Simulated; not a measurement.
Basis sets compared for [Co(tn)2]2+ (C6H20CoN4²⁺). Total charge 2; quartet. Geometry PBE-D4/def2-SVP. The program on 2 threads of AMD EPYC 7R13 on a shared host and a share (18 GiB) of an NVIDIA H100 80GB HBM3; times are rough, and most runs start from earlier orbitals.

Cartesian coordinates in Å:
```
Co -0.0903 -0.1956 0.3128
N 1.8220 0.3694 -0.1518
C 2.4574 -0.5555 -1.1522
C 2.4737 -2.0114 -0.6872
C 1.1246 -2.7274 -0.6354
N 0.2322 -2.2114 0.4584
H 1.8891 1.3377 -0.5084
H 2.4135 0.3772 0.6978
H 1.8982 -0.4539 -2.1062
H 3.4949 -0.2167 -1.3548
H 3.1160 -2.5744 -1.3957
H 2.9973 -2.0993 0.2924
H 1.2848 -3.8165 -0.4918
H 0.5800 -2.6104 -1.5959
H 0.6725 -2.4393 1.3675
H -0.6404 -2.7666 0.4612
N -1.4816 0.3871 -1.0714
C -1.8773 1.8275 -0.9018
C -2.4163 2.1341 0.4952
C -1.4046 2.1045 1.6402
N -0.9138 0.7177 1.9487
H -1.1754 0.2416 -2.0483
H -2.3364 -0.1914 -0.9914
H -0.9846 2.4495 -1.1240
H -2.6427 2.0876 -1.6625
H -2.8447 3.1573 0.4636
H -3.2850 1.4764 0.7282
H -1.8606 2.5414 2.5531
H -0.5182 2.7279 1.3983
H -1.7139 0.1647 2.3040
H -0.2705 0.7680 2.7570
```

Single mean-field runs in def2-TZVP are fitted with def2-universal-jkfit.

```csv
level,functions,energy (Eh),HOMO (eV),LUMO (eV),wall time
PBE-D4/def2-SVP,271,-1840.7025,-12.93,-11.34,9.5 s
PBE0-D4/def2-SVP,271,-1840.7844,-15.59,-9.25,14 s
```

(1) Estimate the rows for PBE-D4/def2-TZVP, PBE0-D4/def2-TZVP (with forces).

Results:

(1) 
```
                          level  functions  energy (Eh)  HOMO (eV)  LUMO (eV)  wall time
               PBE-D4/def2-TZVP        475   -1841.3928     -13.08     -11.50        9 s
PBE0-D4/def2-TZVP (with forces)        475   -1841.4582     -15.54      -9.35      8.5 s
```
